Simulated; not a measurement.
Compare A (`C=C1CCCC1=C`) with its isomer B (`C1=C[C@H]2CC[C@@H]1C2`).

Isolated molecules relaxed with PBE0-D4/def2-TZVP; ΔE leaves out vibrations. CCSD(T)/CBS is the MP2 limit (def2-TZVPP, def2-QZVPP) plus CCSD(T) − MP2 in def2-TZVPP, frozen cores. DFT in def2-TZVPP. B3LYP here is the variant with VWN-RPA as its local correlation; programs differ in this.

Problem. Which isomer does CCSD(T)/CBS put lower? Give the gap. (An estimate is asked.)

Solution. The program gave: B, by 5.2 kcal/mol.

Problem. Give E(B) − E(A) in kcal/mol with PBE-D4, ωB97M-V, LDA (SPW92), B3LYP, r2SCAN-D4, B2PLYP, PBE0-D4. (Estimate.)

Solution. The program gave: PBE-D4 -2.8, ωB97M-V -5.1, LDA (SPW92) -8.8, B3LYP 3.0, r2SCAN-D4 -2.5, B2PLYP -1.1, PBE0-D4 -5.8. The order is the other way round with B3LYP.

Largest T1 diagnostic: 0.010.

From r2SCAN to r2SCAN0 (25 % exact exchange), in def2-TZVPP and without D4, E(B) − E(A) moves by −2.5 kcal/mol. Leaving LDA and LC-ωPBE aside and taking each functional with its dispersion term where it has one, the values, not all of them listed here, spread over 13.3 kcal/mol, from PBE-QIDH to BLYP-D4. LDA lies −6.8 kcal/mol from PBE without D4.

Wall-clock times of runs on species here (17 atoms): PBE0-D4/def2-TZVPP single point (2 runs), 1.8 to 2.6 s each; PBE0-D4/def2-TZVP relaxation (2 runs), 11 to 15 s each. They ran on one NVIDIA H100 GPU, with 2 threads of AMD EPYC 7R13. The hosts and some GPUs were shared, and the program was a development build.
